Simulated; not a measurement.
Problem. All-electron atom: neutral darmstadtium in [Hg] 5f14 6p5.75 6d9 7s1 7p0.25 (fractional occupations, a model configuration). Calculated with a radial shooting solver on a logarithmic mesh with Libxc functionals: scalar-relativistic Kohn-Sham, SCAN, spin-polarised, spherical densities, finite nucleus; open shells are filled with parallel spins first (spin-orbit coupling, left out, can overturn this in heavy ions); meta-GGA in the generalised Kohn-Sham scheme; Fermi nuclear charge, rms radius 6.05 fm (estimated from 0.836 A^(1/3) + 0.57 fm). Some entries of the table are withheld. Estimate them.

| orbital | occ. | eigenvalue (hartree) | <r^2> (bohr^2) |
|---|---|---|---|
| 1s up | 1 | -6728.652 | 0.0001500 |
| 1s down | 1 | -6728.650 | 0.0001500 |
| 2s up | 1 | -1359.039 | 0.002184 |
| 2s down | 1 | -1359.038 | 0.002184 |
| 2p up | 3 | -1034.272 | 0.002232 |
| 2p down | 3 | -1034.270 | 0.002232 |
| 3s up | 1 | -362.8896 | 0.01417 |
| 3s down | 1 | -362.8883 | 0.01417 |
| 3p up | 3 | -275.8091 | 0.01679 |
| 3p down | 3 | -275.8077 | 0.01679 |
| 3d up | 5 | -220.6755 | 0.01432 |
| 3d down | 5 | -220.6737 | 0.01432 |
| 4s up | 1 | -102.7378 | 0.06342 |
| 4s down | 1 | -102.7354 | 0.06342 |
| 4p up | 3 | -74.49853 | 0.07937 |
| 4p down | 3 | -74.49666 | 0.07937 |
| 4d up | 5 | -53.41477 | 0.08575 |
| 4d down | 5 | -53.41227 | 0.08575 |
| 4f up | 7 | -33.58592 | 0.07810 |
| 4f down | 7 | -33.58312 | 0.07810 |
| 5s up | 1 | -26.00772 | 0.2476 |
| 5s down | 1 | -26.00462 | 0.2477 |
| 5p up | 3 | -16.71478 | 0.3285 |
| 5p down | 3 | -16.71460 | 0.3286 |
| 5d up | 5 | -9.09566 | 0.4246 |
| 5d down | 5 | -9.09467 | 0.4244 |
| 6s up | 1 | -4.36918 | 1.067 |
| 6s down | 1 | -4.35233 | 1.065 |
| 5f up | 7 | -2.12013 | 0.6595 |
| 5f down | 7 | -2.11242 | 0.6569 |
| 6p up | 3 | -1.99503 | 1.701 |
| 6p down | 2.75 | -1.96949 | 1.705 |
| 7s up | 1 | -0.33841 | 7.862 |
| 6d up | 5 | (1) | (2) |
| 6d down | 4 | (3) | (4) |
| 7p up | 0.25 | -0.05285 | (5) |

Solution. 
(1) 6d up eigenvalue (hartree): -0.26518
(2) 6d up <r^2> (bohr^2): 4.310
(3) 6d down eigenvalue (hartree): -0.23294
(4) 6d down <r^2> (bohr^2): 4.223
(5) 7p up <r^2> (bohr^2): 23.73

The calculation behind this took 0.35 s of wall time on one thread (processor not recorded).
